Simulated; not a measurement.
Reactions of CH7BN2S (`NBC(N)S`).

Isolated molecules relaxed with PBE0-D4/def2-TZVP; ΔE leaves out vibrations. CCSD(T)/CBS adds triple-zeta CCSD(T) − MP2 to the extrapolated MP2 energy (def2 sets, frozen cores). This one scheme is used for every species. Each species was taken in one conformer, which may not be the lowest.

Q: Order these by ΔE at CCSD(T)/CBS, lowest first. (Best estimate.)
A. `NBC(N)S` + NH₃ → `NBN` + `NCS`
B. `NBC(N)S` + `C=N` → `N=CBN` + `NCS`
C. `NBC(N)S` + `OC[SiH2]F` → `NBOC[SiH2]F` + `NCS`
D. `NBC(N)S` + acetaldehyde → `NC(S)CC=O` + `BN`

A: C (-117.5 kJ/mol), A (-87.4 kJ/mol), B (-4.0 kJ/mol), D (+28.9 kJ/mol).

Largest T1 diagnostic: 0.014, for `CC=O`.

Wall-clock times of runs on species here: PBE0-D4/def2-TZVP vibrational analysis (9 runs), 7.5 s to 2.5 min each. They ran on 2 to 4 threads of various AMD EPYC and Arm Neoverse processors (where recorded). Some shared hosts; development build.
